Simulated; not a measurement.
All-electron atom: Os34+ in [Kr] 4d6 (the NIST ground configuration).

Method: Dirac Kohn-Sham, LDA (Slater exchange, Perdew-Wang correlation), spin-unpolarised, spherical densities, finite nucleus; open shells fill j = l - 1/2 first; Fermi nuclear charge, rms radius 5.4126 fm; computed with a radial shooting solver on a logarithmic mesh with Libxc functionals.

Energy parts (eV):
| part | energy |
|---|---|
| total | -452525.47 |
| kinetic | 515779.76 |
| electron-nucleus | -1074082.30 |
| Hartree | 113273.18 |
| exchange-correlation | -7496.11 |

Orbitals (lengths in bohr, moments of r in powers of bohr; <r^-3> diverges for s and p1/2):
| orbital | occ. | eigenvalue (eV) | <r^2> | <1/r> | <r^-3> | <r^4> |
|---|---|---|---|---|---|---|
| 1s1/2 | 2 | -75036.56 | 0.0004342 | 90.33 | - | 5.139e-07 |
| 2s1/2 | 2 | -14193.05 | 0.006594 | 22.07 | - | 0.00007602 |
| 2p1/2 | 2 | -13653.12 | 0.004688 | 22.05 | - | 0.00004550 |
| 2p3/2 | 4 | -12124.28 | 0.005883 | 18.31 | 17890 | 0.00006783 |
| 3s1/2 | 2 | -4333.521 | 0.04238 | 8.162 | - | 0.002700 |
| 3p1/2 | 2 | -4093.763 | 0.03871 | 8.079 | - | 0.002359 |
| 3p3/2 | 4 | -3755.031 | 0.04493 | 7.115 | 4167 | 0.003137 |
| 3d3/2 | 4 | -3354.648 | 0.03454 | 7.000 | 722.3 | 0.002083 |
| 3d5/2 | 6 | -3281.086 | 0.03623 | 6.776 | 609.1 | 0.002268 |
| 4s1/2 | 2 | -1839.801 | 0.1794 | 3.767 | - | 0.04499 |
| 4p1/2 | 2 | -1737.040 | 0.1787 | 3.690 | - | 0.04545 |
| 4p3/2 | 4 | -1636.680 | 0.2000 | 3.367 | 1261 | 0.05661 |
| 4d3/2 | 4 | -1469.202 | 0.1942 | 3.239 | 210.8 | 0.05556 |
| 4d5/2 | 2 | -1448.139 | 0.2004 | 3.166 | 176.3 | 0.05896 |

The highest occupied level is 4d5/2 at -1448.1 eV. The density falls to 0.001 e/bohr^3 at r = 1.12 bohr. Summed over all electrons, <r^2> = 3.438 bohr^2, which gives a Langevin (diamagnetic) susceptibility term of -2.72 x 10^-6 cm^3/mol. The electron density at the nucleus is 1.669e+06 e/bohr^3.

Timing: the run behind this took 0.09 s on one thread of Arm Neoverse V2. The host was shared with other jobs, which can slow a run.
